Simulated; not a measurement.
Mean bond length (Å) of eight compounds of closed-shell metals: PBE-D3(BJ) beside B3LYP-D3(BJ), computed with an electronic-structure code for isolated molecules in the bases named; differences from unrounded values. The eight are the first of their class met in an unordered collection, after screening for sound electronic states; none was chosen by its value. Each level has its own optimised geometry.

```
molecule                                                                                                                                        basis  B3LYP-D3(BJ)  PBE-D3(BJ)  difference
-------------------------------------------------------------------------------------------------------------------------------------------  --------  ------------  ----------  ----------
Al(F)(Br)(vinyl) (C2H3AlBrF), SMILES [CH]([Al]([F])[Br])=C                                                                                   def2-SVP         1.497       1.506       0.009
CH3AlClFO, SMILES C[O][Al]([F])[Cl]                                                                                                          def2-SVP         1.447  (withheld)  (withheld)
Al(Cl)(Me)(NHMe) (C₂H₇AlClN), SMILES C[NH][Al]([Cl])[CH3]                                                                                    def2-SVP         1.357       1.365       0.007
Ga(F)(Cl)2(OH2) (Cl2FGaH2O), SMILES O.[F][Ga]([Cl])[Cl] (of its parts, which are bonded in the computed structure), neutral, multiplicity 1  def2-SVP         1.684  (withheld)  (withheld)
Ga(H)(Cl)2(OH2) (Cl₂GaH₃O), SMILES O.[Cl][GaH][Cl] (of its parts, which are bonded in the computed structure), neutral, multiplicity 1       def2-SVP         1.668       1.677       0.008
Al(H)2(nPr) (C₃H₉Al), SMILES CC[CH2][AlH2]                                                                                                   def2-SVP         1.329  (withheld)  (withheld)
C₃H₈AlN, SMILES C=[CH][Al]([CH3])[NH2]                                                                                                       def2-SVP         1.307       1.314       0.008
AlBr₃, SMILES [Br][Al]([Br])[Br]                                                                                                             def2-SVP         2.242       2.248       0.007
```

Q: Complete the blanks. (An estimate is asked for; the answer gives what the named calculation found.)

A: 
- Ga(F)(Cl)2(OH2) (Cl2FGaH2O), SMILES O.[F][Ga]([Cl])[Cl] (of its parts, which are bonded in the computed structure), neutral, multiplicity 1, PBE-D3(BJ): 1.694
- Ga(F)(Cl)2(OH2) (Cl2FGaH2O), SMILES O.[F][Ga]([Cl])[Cl] (of its parts, which are bonded in the computed structure), neutral, multiplicity 1, difference: 0.010
- Al(H)2(nPr) (C₃H₉Al), SMILES CC[CH2][AlH2], PBE-D3(BJ): 1.337
- Al(H)2(nPr) (C₃H₉Al), SMILES CC[CH2][AlH2], difference: 0.008
- CH3AlClFO, SMILES C[O][Al]([F])[Cl], PBE-D3(BJ): 1.456
- CH3AlClFO, SMILES C[O][Al]([F])[Cl], difference: 0.010

PBE-D3(BJ) lies below B3LYP-D3(BJ) in 0 and above it in 8 of the eight; the mean signed difference is 0.008 and the largest 0.010 Å.
